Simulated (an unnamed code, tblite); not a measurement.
Spin states of CoBr(CO)4 (CoC4BrO4), formally d⁸, each relaxed with PBE0-D4/def2-SVP in the unnamed code. Electronic energies in the gas phase.

The xTB rows come from tblite.

Singlet geometry (C3v within 0.1 Å):

```xyz
10

Co    0.028   -0.081    0.034
Br    0.743   -2.205    0.898
C    -0.495    1.477   -0.598
O    -0.832    2.483   -1.005
C     0.547   -0.733   -1.582
O     0.884   -1.183   -2.569
C     1.275    0.623    1.154
O     2.065    1.016    1.868
C    -1.606   -0.535    0.688
O    -2.608   -0.862    1.111
```

Triplet geometry (C2v within 0.1 Å):

```xyz
10

Co   -0.141    0.055   -0.002
Br   -2.447    0.949   -0.032
C     1.511    0.985    0.030
O     2.492    1.553    0.049
C     0.446   -1.747   -0.004
O     0.780   -2.831   -0.006
C    -0.527    0.181    1.998
O    -0.874    0.304    3.067
C    -0.464    0.207   -2.011
O    -0.778    0.343   -3.089
```

Run but left out: HF/STO-3G (singlet: restricted singlet, unstable in another Hartree–Fock run and untested here).

Only these spin states were relaxed.

Problem. Estimate which spin state lies lowest at each of these levels, and by how much: GFN1-xTB; GFN2-xTB; PBE-D4/def2-TZVP; revPBE-D4/def2-TZVP; r2SCAN-D4/def2-TZVP; PBE0-D4/def2-TZVP.

Solution. 
```json
{"level": "GFN1-xTB", "triplet − singlet (kJ/mol)": "220.6", "lowest of these": "singlet"}
{"level": "GFN2-xTB", "triplet − singlet (kJ/mol)": "193.1", "lowest of these": "singlet"}
{"level": "PBE-D4/def2-TZVP", "triplet − singlet (kJ/mol)": "116.7", "lowest of these": "singlet"}
{"level": "revPBE-D4/def2-TZVP", "triplet − singlet (kJ/mol)": "106.9", "lowest of these": "singlet"}
{"level": "r2SCAN-D4/def2-TZVP", "triplet − singlet (kJ/mol)": "76.8", "lowest of these": "singlet"}
{"level": "PBE0-D4/def2-TZVP", "triplet − singlet (kJ/mol)": "27.4", "lowest of these": "singlet"}
```

Change of the triplet − singlet gap on mixing in exact exchange, in kJ/mol: PBE to PBE0 (25 % exact exchange) -89.3. The xTB methods have no term that favours high spin, so they put low spin too low.

| state | donor atoms | mean metal–ligand distance (Å) | range (Å) | Mulliken spin on the metal (PBE0) |
| --- | --- | --- | --- | --- |
| singlet | 5 | 1.923 | 1.76–2.40 | 0 |
| triplet | 5 | 2.069 | 1.90–2.47 | 1.84 |

⟨S²⟩ at PBE0-D4/def2-TZVP: singlet 0.00 (pure 0.00), triplet 2.06 (pure 2.00).

Wall time of the runs with 10 atoms in the input: PBE-D4/def2-TZVP single point in the unnamed code (2 runs), 5.5 to 11 s each on 4 threads; revPBE-D4/def2-TZVP single point in the unnamed code (2 runs), 5.5 to 12 s each on 4 threads; r2SCAN-D4/def2-TZVP single point in the unnamed code (2 runs), 13 to 26 s each on 4 threads; PBE0-D4/def2-TZVP single point in the unnamed code (2 runs), 14 to 28 s each on 4 threads; PBE0-D4/def2-SVP relaxation in the unnamed code (2 runs), 28 s to 2.5 min each on 4 threads. They ran on Arm Neoverse V2. The times give a sense of scale, and aren't a controlled comparison. The hosts were shared with other jobs. The unnamed code was a development build.
